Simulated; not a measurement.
A set of 12 reactions (redistribution), with CCSD(T)/CBS values in kJ/mol:

```tsv
reaction	ΔE
`C#[C][SnH2][C]#C` + `[Cl][InH][Cl]` → `C#[C][SnH2][Cl]` + `C#[C][InH][Cl]`	16.1
`C[S][SnH2][S]C` + `C[CH2][ZnH]` → `C[S][SnH2][CH3]` + `CS[CH2][ZnH]`	60.9
`BO[Si](C)(F)S` + `F[SiH2][SiH3]` → `C[Si](F)([SiH3])S` + `BO[SiH2]F`	-3.6
`[OH][Hf]([F])([Cl])[SeH]` + `ClB(Cl)Cl` → `[OH][Hf]([F])([Cl])[Cl]` + `ClB(Cl)[SeH]`	-49.5
`[CH3][GeH]([CH3])[Cl]` + `N=C(F)[SiH3]` → `[CH3][Ge]([CH3])([F])[Cl]` + `N=C[SiH3]`	-107.7
`C[SiH](C)[AlH][NH2]` + `[SiH3]O[SiH2]S` → `[NH2][AlH][SiH2]S` + `C[SiH](C)O[SiH3]`	-12.8
`[F][AlH][CH2]S` + `BO[SiH]([SiH3])Cl` → `B[O][AlH][CH2]S` + `F[SiH]([SiH3])Cl`	2.3
`C=C(Cl)[SiH2][SiH3]` + `N=[C](F)[AlH2]` → `N=C(F)[SiH3]` + `C=C(Cl)[SiH2][AlH2]`	-2.0
`[SiH3][SiH]1B[SiH2]1` + `C[Si](O)(F)F` → `O[Si](F)(F)[SiH3]` + `C[SiH]1B[SiH2]1`	44.7
`Cl[SiH2]C#C[SiH2]Cl` + `NC(=O)[SiH2]F` → `NC(=O)[SiH2]Cl` + `F[SiH2]C#C[SiH2]Cl`	-5.1
`[NH2][Al]([F])[SiH3]` + `[SiH3][O][AlH][O][SiH3]` → `[NH2][Al]([F])[O][SiH3]` + `[SiH3][O][AlH][SiH3]`	14.0
`[OH][GeH]([SH])[SeH]` + `B[SiH2]C` → `[OH][GeH2][SeH]` + `B[SiH](C)S`	-7.6
```

Program: an electronic-structure code. Geometries: PBE0-D4/def2-TZVP. ΔE: electronic, gas phase. CCSD(T)/CBS is the MP2 limit (def2-TZVPP, def2-QZVPP) plus CCSD(T) − MP2 in def2-TZVPP, frozen cores. This one scheme is used for every species. DFT in def2-TZVPP. B3LYP here is the variant with VWN-RPA as its local correlation; programs differ in this. Elements past krypton have def2 core potentials. For Ge, Hf, In, Se, Sn outer-core shells are correlated without core-valence functions, which leaves a few kJ/mol of doubt a bond. Scalar relativity is left out up to krypton. One conformer a species, not always the lowest. Close contacts that the SMILES don't draw, and that count in the energies: Al···Cl 2.59 Å in `C=C(Cl)[SiH2][AlH2]`.

Q: Give the mean, mean absolute and largest difference (level minus CCSD(T)/CBS, kJ/mol) for: PBE-D4, r2SCAN-D4, PBE0-D4, B3LYP-D4, ωB97X-V, ωB97M-V, PBE0, B3LYP, HF/def2-TZVPP, CCSD/def2-TZVPP, HF/def2-QZVPP, SCS-MP2/def2-QZVPP, HF/CBS(def2), MP2/CBS(def2). (An estimate is asked.)

A: Computed: 
| level | mean | mean absolute | largest |
| --- | --- | --- | --- |
| PBE-D4 | 1.2 | 3.8 | 19.4 |
| r2SCAN-D4 | 0.5 | 2.7 | 13.1 |
| PBE0-D4 | 1.0 | 2.6 | 14.4 |
| B3LYP-D4 | 0.7 | 2.9 | 8.1 |
| ωB97X-V | 0.5 | 1.7 | 9.1 |
| ωB97M-V | 0.5 | 2.0 | 8.7 |
| PBE0 | 0.8 | 2.7 | 14.8 |
| B3LYP | 0.5 | 3.5 | 8.9 |
| HF/def2-TZVPP | 0.1 | 3.7 | 13.2 |
| CCSD/def2-TZVPP | 0.4 | 1.2 | 2.8 |
| HF/def2-QZVPP | -0.2 | 3.9 | 13.4 |
| SCS-MP2/def2-QZVPP | -0.4 | 1.4 | -5.0 |
| HF/CBS(def2) | -0.3 | 3.9 | 13.5 |
| MP2/CBS(def2) | -0.2 | 1.1 | -3.3 |

The largest T1 diagnostic in the set is 0.016, for `[SiH3][SiH]1B[SiH2]1` (customary mark 0.02).

CCSD(T)/CBS is a level of theory with its own doubt, and the functionals carry their triple-zeta basis error, so these figures describe this set and don't rank the functionals.

Wall-clock times of runs on species here (4 to 15 atoms): PBE-D4/def2-TZVPP single point (47 runs), 1.4 to 7 s each on 2 to 4 threads, plus one NVIDIA H100 GPU for 3 of the runs; B3LYP-D4/def2-TZVPP single point (47 runs), 2 to 13 s each on 2 to 4 threads, plus one NVIDIA H100 GPU for 3 of the runs; wB97X-V/def2-TZVPP single point (47 runs), 2.3 to 22 s each on 2 to 4 threads, plus one NVIDIA H100 GPU for 3 of the runs; CCSD(T)/def2-QZVPP single point (5 runs), 8.5 to 50 s each on 2 to 4 threads, plus one NVIDIA H100 GPU for 4 of the runs; PBE0-D4/def2-TZVP relaxation (47 runs), 6.5 s to 3 min each on 2 to 4 threads, plus one NVIDIA H100 GPU for 6 of the runs; PBE0-D4/def2-TZVP vibrational analysis (33 runs), 16 s to 5.8 min each on 2 to 4 threads, plus one NVIDIA H100 GPU for one of the runs. They ran on various AMD EPYC, Arm Neoverse and Intel Xeon processors (where recorded). Some hosts and some GPUs were shared, so the times are rough. The program was a development build.
